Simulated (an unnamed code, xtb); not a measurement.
**CH6AlLiOSi: 3 structures ranked**

3 gas-phase structures of CH6AlLiOSi, found in a search over its isomers (lower ones may exist). Each was relaxed with GFN2-xTB:

A. a singlet given by its coordinates
B. `[Li][AlH][O][SiH2]C`, a singlet
C. a singlet given by its coordinates

A (Å):

```xyz
11

C     0.6800   -1.1278   -1.0641
Al    2.1319   -0.2030    0.0056
Li    1.8287    2.1714    0.9250
O     0.7951    0.7838    0.8135
Si   -0.4229   -0.1422    0.1439
H    -1.3643    0.8366   -0.4192
H    -1.0569   -0.8749    1.2421
H     0.5257   -2.2064   -0.9960
H     0.4650   -0.8528   -2.1008
H     2.9527    1.2443   -0.4416
H     2.9812   -0.9750    1.0692
```

Close contacts (Å): C1–Al2 2.03, C1–Si5 1.91, Al2–Li3 2.56, Al2–O4 1.85, Al2–Si5 2.56, Li3–O4 1.73, O4–Si5 1.67, C1–H8 1.09, C1–H9 1.09, Al2–H10 1.72, Al2–H11 1.56, Li3–H10 2.00, Si5–H6 1.47, Si5–H7 1.46.

C (Å):

```xyz
11

C     1.2772    0.6133   -1.8154
Al    0.7545   -1.4265    1.3331
Li    2.8001    0.8841    1.0664
O     2.0813   -0.5313    0.6794
Si    1.3161   -1.1404   -1.0100
H     2.6016   -1.6247   -1.6192
H     1.0923    0.5694   -2.8845
H     2.2306    1.1330   -1.6585
H     0.4904    1.2218   -1.3727
H     1.0080   -2.7800    2.0572
H    -0.2894   -0.4649    2.0333
```

Close contacts (Å): C1–Si5 1.93, Al2–Li3 3.10, Al2–O4 1.73, Al2–Si5 2.43, Li3–O4 1.63, O4–Si5 1.95, C1–H7 1.09, C1–H8 1.10, C1–H9 1.09, Al2–H10 1.56, Al2–H11 1.58, Si5–H6 1.50.

Problem. Which do you expect lowest at r2SCAN-D4/def2-SVP, and how would the others follow?

Solution. Calculated order at r2SCAN-D4/def2-SVP: A (0.0), C (31.1), B (34.3) kcal/mol.

Energies above the lowest of each column, in kcal/mol:

```csv
structure,GFN2-xTB,HF/STO-3G,r2SCAN-D4/def2-SVP
A,0.0,0.0,0.0
C,12.6,40.4,31.1
B,20.0,30.0,34.3
```

Every level run on A puts it lowest or level with the lowest. Some further structures that were screened fall inside this span and aren't listed. Flexible structures stand in one conformer each, not always the lowest. Frequencies (B3LYP/6-31G*) were run for A alone.

Programs: unnamed code, xtb 6.7.1 (Pople sets with spherical d functions).

Wall time of the runs with 11 atoms in the input: unnamed code (10 runs), 0.18 s to 1.9 min each. They ran on 2 threads of Intel Xeon Platinum 8375C (Ice Lake). Each time covers all that its run computed. The hosts were shared, so the times are rough. The unnamed code was a development build.
